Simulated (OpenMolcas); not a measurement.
An OpenMolcas run meant for Pa V (ANO-RCC-MB, DKH3; inactive shells 1s 2s 2p 3s 3p 3d 4s 4p 4d 4f 5s 5p 5d 6s 6p; intended active space 1 electron in 7 orbitals (5f)). One step of its input:

```
&RASSCF
FileOrb=start.orb
Symmetry=1
Spin=2
nActEl=1 0 0
Inactive=21 22
Ras2=0 7
CIRoot=7 7 1
SDav=7
CIMx=300
Iter=96 100
PrWF=0.3
OrbListing=Nothing
MaxOrb=0
Atom
>>> COPY $Project.JobIph JOB001
```

Lines from the output:

```
...
      Number of secondary orbitals               9
      Spin quantum number                      0.5
      State symmetry                             1
Orbital specifications:
      -----------------------

      Symmetry species                           1   2
                                                ag  au
      Frozen orbitals                            0   0
      Inactive orbitals                         21  22
      Active orbitals                            0   7
      RAS1 orbitals                              0   0
      RAS2 orbitals                              0   7
      RAS3 orbitals                              0   0
      Secondary orbitals                         6   3
      Deleted orbitals                           0   0
      Number of basis functions                 27  32
      Number of CSFs                             0
      Number of root(s) required                 7
 ************ ERROR ***********
  You can't ask for more roots
  than there are configurations
 ******************************
--- Stop Module: rasscf at  /rc=_RC_INPUT_ERROR_ ---
.####################.
.# User input error #.
.####################.
```

Question: What is wrong with the input?

Answer: The state symmetry names the wrong parity for these configurations.

Run time: the OpenMolcas run behind this lasted 0.27 s of wall time on one thread (processor not recorded). Command: `OMP_NUM_THREADS=1 MOLCAS_MEM=2252 MOLCAS_PROJECT=a pymolcas a.inp > a.log`.
